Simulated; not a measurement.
The numbers below are computed, except where a source is named.
Pu85+, configuration [He] 2s2 2p5 (the NIST ground configuration). Level of theory: scalar-relativistic Kohn-Sham, SCAN, spin-polarised, spherical densities, finite nucleus; open shells are filled with parallel spins first (spin-orbit coupling, left out, can overturn this in heavy ions); meta-GGA in the generalised Kohn-Sham scheme; Fermi nuclear charge, rms radius 5.8948 fm (a radial shooting solver on a logarithmic mesh with Libxc functionals).

Radial electron density D(r) = 4 pi r^2 rho(r):

| r (bohr) | D(r) (e/bohr) | spin D(r) |
|---|---|---|
| 0.000534 | 10.35 | -0.0000648 |
| 0.0005925 | 11.93 | -0.0000122 |
| 0.0006627 | 13.89 | 0.0000822 |
| 0.0007354 | 15.97 | 0.000221 |
| 0.000816 | 18.32 | 0.000432 |
| 0.0009054 | 20.99 | 0.000745 |
| 0.001013 | 24.23 | 0.00125 |
| 0.001124 | 27.63 | 0.00193 |
| 0.001247 | 31.42 | 0.00291 |
| 0.001384 | 35.64 | 0.00431 |
| 0.001547 | 40.69 | 0.00646 |
| 0.001717 | 45.85 | 0.00933 |
| 0.001905 | 51.48 | 0.0133 |
| 0.002114 | 57.56 | 0.0190 |
| 0.002365 | 64.60 | 0.0275 |
| 0.002624 | 71.54 | 0.0386 |
| 0.002911 | 78.79 | 0.0541 |
| 0.00323 | 86.25 | 0.0753 |
| 0.003613 | 94.36 | 0.107 |
| 0.004009 | 101.8 | 0.148 |
| 0.004449 | 108.9 | 0.204 |
| 0.004936 | 115.5 | 0.280 |
| 0.005521 | 121.6 | 0.391 |
| 0.006127 | 126.3 | 0.530 |
| 0.006798 | 129.5 | 0.716 |
| 0.007543 | 131.2 | 0.961 |
| 0.008437 | 131.1 | 1.31 |
| 0.009362 | 129.2 | 1.73 |
| 0.01039 | 125.7 | 2.27 |
| 0.01153 | 120.9 | 2.95 |
| 0.01289 | 114.7 | 3.86 |
| 0.01431 | 108.7 | 4.91 |
| 0.01587 | 103.4 | 6.14 |
| 0.01761 | 99.43 | 7.58 |
| 0.0197 | 97.61 | 9.33 |
| 0.02186 | 98.71 | 11.1 |
| 0.02426 | 102.6 | 12.9 |
| 0.02691 | 108.9 | 14.7 |
| 0.0301 | 117.2 | 16.4 |
| 0.0334 | 124.8 | 17.7 |
| 0.03706 | 130.5 | 18.4 |
| 0.04113 | 132.6 | 18.5 |
| 0.046 | 129.3 | 17.7 |
| 0.05104 | 120.4 | 16.3 |
| 0.05664 | 106.5 | 14.3 |
| 0.06284 | 88.88 | 11.9 |
| 0.07029 | 68.02 | 9.05 |
| 0.07799 | 49.25 | 6.56 |
| 0.08654 | 32.95 | 4.41 |
| 0.09603 | 20.20 | 2.73 |
| 0.1074 | 10.71 | 1.47 |
| 0.1192 | 5.322 | 0.738 |
| 0.1322 | 2.351 | 0.331 |
| 0.1467 | 0.9116 | 0.131 |
| 0.1641 | 0.2798 | 0.0411 |
| 0.1821 | 0.07920 | 0.0119 |
| 0.2021 | 0.01879 | 0.00288 |
| 0.2242 | 0.003665 | 0.000574 |
| 0.2508 | 0.0004947 | 0.0000793 |

D(r) has 2 maxima, at r = 0.00791, 0.0408 bohr, and minima at 0.0199 bohr, inside which lie 2.03 electrons.

Run time: the calculation behind this took 0.11 s (wall time) on one thread (processor not recorded).
